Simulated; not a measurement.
Reactions of CH3BF2Se (`C[Se]B(F)F`).

Computed with an electronic-structure code on PBE0-D4/def2-TZVP structures; ΔE is electronic, products minus reactants. CCSD(T)/CBS adds triple-zeta CCSD(T) − MP2 to the extrapolated MP2 energy (def2 sets, frozen cores). This one scheme is used for every species. Functionals use def2-TZVPP. Elements past krypton have def2 core potentials. For Ge, Se, Sn outer-core shells are correlated without core-valence functions, which leaves a few kJ/mol of doubt a bond. Scalar relativity is left out up to krypton. One conformer a species, not always the lowest.

```json
{"reaction": "`C[Se]B(F)F` + `[F][GeH3]` → `C[Se][GeH2][F]` + `FBF`", "CCSD/CBS(def2) (kJ/mol)": "-14", "PBE-D4 (kJ/mol)": "-10", "ωB97M-V (kJ/mol)": "-11", "PBE0-D4 (kJ/mol)": "-10", "CCSD(T)/CBS(def2) (kJ/mol)": "-14"}
{"reaction": "`C[Se]B(F)F` + silanol → `FB(F)O[SiH3]` + `C[SeH]`", "CCSD/CBS(def2) (kJ/mol)": "-77", "PBE-D4 (kJ/mol)": "-61", "ωB97M-V (kJ/mol)": "-76", "PBE0-D4 (kJ/mol)": "-69", "CCSD(T)/CBS(def2) (kJ/mol)": "-73"}
{"reaction": "`C[Se]B(F)F` + `[SiH3]Cl` → `C[Se][SiH2]Cl` + `FBF`", "CCSD/CBS(def2) (kJ/mol)": "-15", "PBE-D4 (kJ/mol)": "-12", "ωB97M-V (kJ/mol)": "-12", "PBE0-D4 (kJ/mol)": "-13", "CCSD(T)/CBS(def2) (kJ/mol)": "-15"}
{"reaction": "`C[Se]B(F)F` + `C[O][SnH3]` → `C[O][SnH2][Se]C` + `FBF`", "CCSD/CBS(def2) (kJ/mol)": "-37", "PBE-D4 (kJ/mol)": "-27", "ωB97M-V (kJ/mol)": "-27", "PBE0-D4 (kJ/mol)": "-28", "CCSD(T)/CBS(def2) (kJ/mol)": "-38"}
{"reaction": "`C[Se]B(F)F` + acetic acid → `CC(=O)OB(F)F` + `C[SeH]`", "CCSD/CBS(def2) (kJ/mol)": "-32", "PBE-D4 (kJ/mol)": "-17", "ωB97M-V (kJ/mol)": "-31", "PBE0-D4 (kJ/mol)": "-24", "CCSD(T)/CBS(def2) (kJ/mol)": "-29"}
{"reaction": "`C[Se]B(F)F` + CH₃SH → `CSB(F)F` + `C[SeH]`", "CCSD/CBS(def2) (kJ/mol)": "-6", "PBE-D4 (kJ/mol)": "-9", "ωB97M-V (kJ/mol)": "-9", "PBE0-D4 (kJ/mol)": "-9", "CCSD(T)/CBS(def2) (kJ/mol)": "-6"}
{"reaction": "`C[Se]B(F)F` + propane → `CC(C)B(F)F` + `C[SeH]`", "CCSD/CBS(def2) (kJ/mol)": "53", "PBE-D4 (kJ/mol)": "60", "ωB97M-V (kJ/mol)": "51", "PBE0-D4 (kJ/mol)": "57", "CCSD(T)/CBS(def2) (kJ/mol)": "55"}
{"reaction": "`C[Se]B(F)F` + `[SH][SnH3]` → `C[S][SnH3]` + `FB(F)[SeH]`", "CCSD/CBS(def2) (kJ/mol)": "15", "PBE-D4 (kJ/mol)": "14", "ωB97M-V (kJ/mol)": "15", "PBE0-D4 (kJ/mol)": "14", "CCSD(T)/CBS(def2) (kJ/mol)": "15"}
{"reaction": "`C[Se]B(F)F` + `[OH][Sn][SH]` → `C[S][Sn][OH]` + `FB(F)[SeH]`", "CCSD/CBS(def2) (kJ/mol)": "15", "PBE-D4 (kJ/mol)": "12", "ωB97M-V (kJ/mol)": "15", "PBE0-D4 (kJ/mol)": "13", "CCSD(T)/CBS(def2) (kJ/mol)": "14"}
{"reaction": "`C[Se]B(F)F` + H₂Se → `FB(F)[SeH]` + `C[SeH]`", "CCSD/CBS(def2) (kJ/mol)": "5", "PBE-D4 (kJ/mol)": "5", "ωB97M-V (kJ/mol)": "5", "PBE0-D4 (kJ/mol)": "5", "CCSD(T)/CBS(def2) (kJ/mol)": "5"}
```

Largest T1 diagnostic: 0.017, for `[OH][Sn][SH]`.

Wall times of runs on species here (3 to 13 atoms): PBE-D4/def2-TZVPP single point (23 runs), 0.4 to 3.8 s each on 2 to 4 threads, plus one NVIDIA H100 GPU for one of the runs; B97M-V/def2-TZVPP single point (22 runs), 0.9 to 16 s each on 2 to 4 threads; PBE0-D4/def2-TZVP relaxation (23 runs), 2.7 s to 2 min each on 2 to 4 threads, plus one NVIDIA H100 GPU for 2 of the runs; PBE0-D4/def2-TZVP vibrational analysis (22 runs), 4.5 s to 2.9 min each on 2 to 4 threads, plus one NVIDIA H100 GPU for one of the runs. They ran on various AMD EPYC, Arm Neoverse and Intel Xeon processors (where recorded). Some hosts and some GPUs were shared with other jobs. The program was a development build.
